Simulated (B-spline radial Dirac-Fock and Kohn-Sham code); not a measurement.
Fm³⁺: non-radiative channels of the 3p1/2 vacancy

System: the Fm³⁺ ion in the configuration [Rn] 5f11.

The computed values come from a B-spline atomic structure program: independent-particle radiative and Coulomb Auger rates from relativistic LDA hole-state orbitals, with Dirac-Fock energies. Kinetic energies are configuration averages from the vacuum level; the two-hole energies are estimated from single-hole states.

| transition | kinetic energy (eV) | width (meV) | share (%) |
| --- | --- | --- | --- |
| M2-M4N2 | 177.5 | 859 | 5.5 |
| M2-M3N4 | 210.1 | 195 | 1.2 |
| M2-M5N1 | 239.0 | 118 | 0.8 |
| M2-M3N5 | 278.7 | 334 | 2.1 |
| M2-M5N2 | 437.2 | 965 | 6.1 |
| M2-M4N3 | 558.4 | 433 | 2.8 |
| M2-M3N6 | – | 463 | 2.9 |
| M2-M3N7 | – | 355 | 2.3 |
| M2-M4N4 | 871.3 | 274 | 1.7 |
| M2-M4N5 | 937.4 | 538 | 3.4 |
| M2-M4N6 | – | 2680 | 17.0 |
| M2-M4N7 | – | 4260 | 27.0 |
| M2-M4O1 | 1507.3 | 215 | 1.4 |
| M2-M4O2 | 1591.7 | 181 | 1.2 |
| M2-M5N6 | – | 166 | 1.1 |
| M2-M4O5 | 1830.4 | 118 | 0.8 |
| M2-M5O2 | 1851.9 | 151 | 1.0 |
| M2-M4O6 | 1970.4 | 195 | 1.2 |
| M2-M4O7 | 1972.6 | 320 | 2.0 |
| M2-N2N3 | 3563.3 | 161 | 1.0 |
| M2-N2N4 | 3880.5 | 167 | 1.1 |
| M2-N2N5 | 3941.5 | 256 | 1.6 |
| M2-N2N7 | – | 171 | 1.1 |
| M2-N6N7 | – | 178 | 1.1 |

A dash stands for an energy that rests on an unreliable hole state.

Coster-Kronig rates are the weakest part of this model and often come out 1.5 to 2.5 times too large. The listed channels hold 87 % of the non-radiative rate. Summed by principal shells, of 15.7 eV in all: MMN 75.5 %, MMO 11.1 %, MNN 9.0 %, MNO 2.9 %, MMP 0.9 %, MNP 0.3 %.
